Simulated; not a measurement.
Values are calculated unless marked as measured or tabulated.
Question: Valence configurations of Cf2+ (all share [Rn]). Code: a radial shooting solver on a logarithmic mesh with Libxc functionals. Model: scalar-relativistic Kohn-Sham, PBE, spin-polarised, spherical densities, point nucleus; open shells are filled with parallel spins first (spin-orbit coupling, left out, can overturn this in heavy ions). Order these by energy: 5f8 7p2; 5f8.5 6d1 7s0.5; 5f8.5 7s0.5 7p1; 5f9.5 6d0.5; 5f9 6d1; 5f8 7s2; 5f7.5 6d0.5 7s2; 5f8.5 6d0.5 7s1; 5f10; 5f8.5 7s1.5.

Answer: From the lowest, in eV above it: 5f10 0.000; 5f9.5 6d0.5 2.076; 5f9 6d1 4.621; 5f8.5 6d0.5 7s1 6.454; 5f8.5 7s1.5 6.532; 5f8.5 6d1 7s0.5 7.032; 5f8 7s2 10.908; 5f8.5 7s0.5 7p1 12.317; 5f7.5 6d0.5 7s2 15.992; 5f8 7p2 23.170. NIST lists [Rn] 5f10 as the ground configuration; this level of theory agrees among the configurations tried. The energies are those of spherical high-spin densities, not of single terms.

Run times: 10 timed runs behind this needed 0.46 to 0.78 s of wall time each (median 0.52 s), on one thread (processor not recorded).
